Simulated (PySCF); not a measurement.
B(OH)(SiH3)2 (BH7OSi2), SMILES OB([SiH3])[SiH3]. Atoms are numbered in the order given.

```xyz
11

B     -0.3604    -0.3253     0.0590
O     -1.3410    -1.2424     0.2354
H     -2.1631    -1.0469    -0.2378
Si    -0.6231     1.3332    -1.1104
H      0.3923     1.3803    -2.2073
H     -0.4693     2.5815    -0.3012
H     -1.9868     1.3539    -1.7386
Si     1.4141    -0.6579     1.0090
H      1.7651     0.5216     1.8621
H      2.5081    -0.7977    -0.0044
H      1.4099    -1.8798     1.8698
```

Geometry optimised at B3LYP-D3(BJ)/def2-SVP. The structure was generated by enumeration, and PubChem lists no compound with its InChIKey, so it may never have been made. One conformer was computed; it need not be the lowest.

The numbers are results of PBE0/def2-TZVP in PySCF, not measurements.

ESP charges are fitted to the potential on shells at 1.4 to 2.0 van der Waals radii. Atomic charges (e):

| atom | IAO | Löwdin | ESP fit | Mulliken | meta-Löwdin |
|---|---|---|---|---|---|
| B1 | -0.06 | -0.85 | 0.38 | 0.19 | -0.02 |
| O2 | -0.48 | 0.22 | -0.58 | -0.34 | -0.45 |
| H3 | 0.38 | 0.21 | 0.42 | 0.33 | 0.36 |
| Si4 | 0.37 | 0.26 | -0.06 | -0.05 | 0.26 |
| H5 | -0.10 | -0.02 | -0.02 | -0.01 | -0.07 |
| H6 | -0.10 | -0.02 | -0.02 | -0.01 | -0.07 |
| H7 | -0.12 | -0.03 | -0.04 | -0.03 | -0.09 |
| Si8 | 0.41 | 0.28 | 0.05 | -0.02 | 0.29 |
| H9 | -0.11 | -0.02 | -0.05 | -0.02 | -0.08 |
| H10 | -0.10 | -0.02 | -0.05 | -0.02 | -0.07 |
| H11 | -0.10 | -0.02 | -0.03 | -0.02 | -0.08 |

Computed Mayer and Wiberg (Löwdin basis) orders of the bonds:
```
bond     Mayer  Wiberg
-------  -----  ------
B1–O2     1.42    2.10
O2–H3     0.86    0.93
B1–Si4    0.93    1.15
Si4–H5    0.95    0.93
Si4–H6    0.95    0.93
Si4–H7    0.95    0.93
B1–Si8    0.93    1.15
Si8–H9    0.95    0.93
Si8–H10   0.95    0.93
Si8–H11   0.95    0.94
```
